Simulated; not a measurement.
The numbers below are computed, except where a source is named.
All-electron atom: Bi3+ in [Xe] 4f14 5d9 6s2 6d1 (not the ground configuration). Level of theory: scalar-relativistic Kohn-Sham, PW91, spin-polarised, spherical densities, finite nucleus; open shells are filled with parallel spins first (spin-orbit coupling, left out, can overturn this in heavy ions); Fermi nuclear charge, rms radius 5.5211 fm (a radial shooting solver on a logarithmic mesh with Libxc functionals).

Unscreened Slater integrals over Kohn-Sham orbitals (cm^-1). They are taken over the spin-up orbitals.

integral    value
F0(6d,6d)   58534
F2(6d,6d)   32072
F4(6d,6d)   21848
F0(6d,6s)   69615
G2(6d,6s)   15676
F0(6d,5d)   74076
F2(6d,5d)   17079
F4(6d,5d)  7531.7
G0(6d,5d)  3676.0
G2(6d,5d)  4752.5
G4(6d,5d)  3972.2
F0(6d,5p)   75651
F2(6d,5p)   13841
G1(6d,5p)  6564.1
G3(6d,5p)  4765.1
F0(6s,6s)  101230
F0(6s,5d)  118690
G2(6s,5d)   24475
F0(6s,5p)  123470
G1(6s,5p)   10387
F0(5d,5d)  166110
F2(5d,5d)   87672
F4(5d,5d)   58939
F0(5d,5p)  183570
F2(5d,5p)   93972
G1(5d,5p)  115200
G3(5d,5p)   72023
F0(5p,5p)  209360
F2(5p,5p)  113160

Derived for the open shells (J is the average intra-shell exchange parameter used in DFT+U). 5d: Racah B = F2/49 - 5 F4/441 = 1121 cm^-1, C = 35 F4/441 = 4678 cm^-1, C/B = 4.17, F4/F2 = 0.672, J = (F2 + F4)/14 = 10470 cm^-1. 6d: Racah B = F2/49 - 5 F4/441 = 406.8 cm^-1, C = 35 F4/441 = 1734 cm^-1, C/B = 4.26, F4/F2 = 0.681, J = (F2 + F4)/14 = 3851 cm^-1.

Run time: the calculation behind this took 0.35 s (wall time) on one thread (processor not recorded).
